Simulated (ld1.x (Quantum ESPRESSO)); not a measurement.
lawrencium (Lr): PAW pseudisation with PBE, fully relativistic reference atom.

| Quantity | Value |
| --- | --- |
| Element | lawrencium |
| Generator | ld1.x (Quantum ESPRESSO) 7.5 |
| Type | PAW |
| Functional | PBE |
| Relativity | fully relativistic |
| Frozen core | [Xe] 4f14 5d10 |
| Valence charge | 25 |
| Reference configuration | 5f14 6s2 6p6 6d0 7s1.75 7p1.25 |
| Partial waves | 6s (bound): rcut 1.50, rcutus 2.00 bohr; 7s (bound): rcut 1.50, rcutus 2.00 bohr; 6p (bound): rcut 2.40, rcutus 2.70 bohr; 7p (bound): rcut 2.40, rcutus 2.70 bohr; 6d (bound, empty): rcut 2.20, rcutus 2.95 bohr; 6d channel at 0.15 Ry: rcut 2.20, rcutus 2.95 bohr; 5f (bound): rcut 1.55, rcutus 1.70 bohr; 5f channel at -0.75 Ry: rcut 1.55, rcutus 1.70 bohr |
| Local potential | all-electron potential smoothed inside 1.95 bohr (lloc = -2) |
| Core correction | a·sin(br)/r model core, default radius (ld1.x builds one for every PAW set, though the input has nlcc=.false.) |
| Augmentation charge | BG, radius 1.30 bohr |

Open shells are filled in proportion to 2j + 1 (rel_dist='average').

All-electron outer shells of the reference configuration (PBE, scalar-relativistic, ld1.x):

```
shell  level (eV)  outermost node (bohr)  outermost maximum (bohr)
   5p     -322.37                   0.34                      0.58
   5d     -161.09                   0.36                      0.64
   6s      -74.18                   0.62                      1.07
   6p      -32.83                   0.72                      1.32
   5f      -14.81                   0.35                      0.76
   7s       -6.85                   1.40                      2.79
   6d       -3.29                   0.86                      2.02
   7p       -2.08                   1.84                      4.22
```

What the tests gave:

```
Configuration tests : test run stopped at test 4 of 7 (negative rho)
```

The ghost test of this file was not conclusive.

Generation and tests took about 6.3 s on one core of a shared server CPU.
